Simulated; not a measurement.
The numbers below are computed, except where a source is named.
Coulomb parameter of the 6d shell of the bohrium ion Bh3+ in the model configuration [Rn] 5f14 6d2.5 7s1.5, as a second difference U = [E(n + 0.5) + E(n - 0.5) - 2 E(n)] / (0.5)^2 with all orbitals relaxed. "Bare": the charge of the atom changes with n. "Screened": the 7s shell takes up the change at fixed total charge, which measures U(6d,6d) + U(7s,7s) - 2 U(6d,7s). Level of theory: scalar-relativistic Kohn-Sham, LDA (Slater exchange, Perdew-Wang correlation), spin-unpolarised, spherical densities, point nucleus (a radial shooting solver on a logarithmic mesh with Libxc functionals).

case,configuration,E - E(n) (eV)
start,[Rn] 5f14 6d2.5 7s1.5,0.000
bare +0.5,[Rn] 5f14 6d3 7s1.5,-15.280
bare -0.5,[Rn] 5f14 6d2 7s1.5,18.096
screened +0.5,[Rn] 5f14 6d3 7s1,-0.051
screened -0.5,[Rn] 5f14 6d2 7s2,0.173

U(bare) = 11.262 eV, U(screened by 7s) = 0.490 eV, against the Slater integral F0(6d,6d) = 13.205 eV with frozen orbitals.

Timing: 5 timed runs behind this took 0.23 s of wall time each, on one thread (processor not recorded).
